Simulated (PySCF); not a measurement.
# Telling isomers of C5H4ClFO apart by NMR

- structure optimised with GFN2-xTB
- shieldings: GIAO PBE0/pcSseg-1
- code: PySCF
- relativity neglected, no solvent, one computed conformer, equivalent nuclei averaged

Referencing at the same level of theory: TMS for 1H (31.72 ppm) and 13C (186.93 ppm). Splittings of carbon signals by F and P are missing where no couplings were computed. Where no couplings were computed, multiplicities follow the n + 1 count of equivalent neighbours, and m marks all less simple cases (inequivalent or close neighbours, rings, F or P nearby). Shifts are as computed. Against solution values, carbons near 30 ppm lie about +3 ppm off and those near 130 ppm about +5 ppm; carbons on Cl a further +6 ppm. Of 1211 compounds with measured shifts, 218 miss one by over three times the rms of a fit or turn the order of signals round; such compounds aren't used in these exercises. Carbons bonded to Cl come out too deshielded.

(1) Tabulate the signals of `C=C/C=C(/Cl)C(=O)F`, `F[C@@H]1C=CO/C1=C/Cl`, `C/C(=C\Cl)C(F)=C=O`, `FC1=COC(Cl)=CC1` and their relative energies.

(2) What is the quickest way to tell F[C@@H]1C=CO/C1=C/Cl from C/C(=C\Cl)C(F)=C=O?

(3) What is the quickest way to tell C=C/C=C(/Cl)C(=O)F from F[C@@H]1C=CO/C1=C/Cl?

(4) What is the quickest way to tell C=C/C=C(/Cl)C(=O)F from C/C(=C\Cl)C(F)=C=O?

Answers

(1) 
| SMILES | carbon types | δC | δH | E rel. (kcal/mol) |
| --- | --- | --- | --- | --- |
| C=C/C=C(/Cl)C(=O)F | 2×C 2×CH 1×CH2 | 161.6, 159.6, 141.2, 140.9, 128.2 | 8.32 (m, 1H), 7.31 (m, 1H), 6.20 (m, 1H), 6.07 (m, 1H) | 0.0 |
| F[C@@H]1C=CO/C1=C/Cl | 1×C 4×CH | 164.6, 156.9, 119.3, 110.0, 93.4 | 6.75 (m, 1H), 6.59 (m, 1H), 6.48 (m, 1H), 5.71 (m, 1H) | 17.8 |
| C/C(=C\Cl)C(F)=C=O | 3×C 1×CH 1×CH3 | 266.6, 134.3, 128.6, 117.2, 12.5 | 5.96 (m, 1H), 1.83 (s, 3H) | 27.5 |
| FC1=COC(Cl)=CC1 | 2×C 2×CH 1×CH2 | 157.2, 152.8, 135.4, 101.8, 30.1 | 6.84 (m, 1H), 4.98 (m, 1H), 3.38 (m, 2H) | 13.9 |

Energies are electronic energies at PBE0/pcSseg-1 on these geometries, without zero-point or thermal terms, each for the one conformer computed, which needn't be the lowest.

(2) Both give the same number of carbon signals, but DEPT or the intensities differ. The first has an alkene carbon bearing oxygen (CH) at 156.9 ppm, the second a central carbon of a ketene (C) at 266.6 ppm. Their most deshielded carbons lie at 164.6 and 266.6 ppm. In the proton spectra the most deshielded non-exchanging signals are 6.75 (m, 1H) and 5.96 (m, 1H).

(3) Both give the same number of carbon signals, but DEPT or the intensities differ. The first has a terminal =CH2 carbon at 140.9 ppm, the second an allylic sp3 CH bonded to F at 93.4 ppm. Their most deshielded carbons lie at 161.6 and 164.6 ppm. In the proton spectra the most deshielded non-exchanging signals are 8.32 (m, 1H) and 6.75 (m, 1H).

(4) Both give the same number of carbon signals, but DEPT or the intensities differ. The first has a terminal =CH2 carbon at 140.9 ppm, the second a central carbon of a ketene (C) at 266.6 ppm. Their most deshielded carbons lie at 161.6 and 266.6 ppm. In the proton spectra the most deshielded non-exchanging signals are 8.32 (m, 1H) and 5.96 (m, 1H).

Time and hardware: 4 timed runs behind this (PBE0/pcSseg-1 NMR shielding; inputs of 12 atoms) needed 20 to 75 s of wall time each, on one thread of various Arm Neoverse and Intel Xeon processors (where recorded). Some hosts were shared with other jobs, which can slow a run.
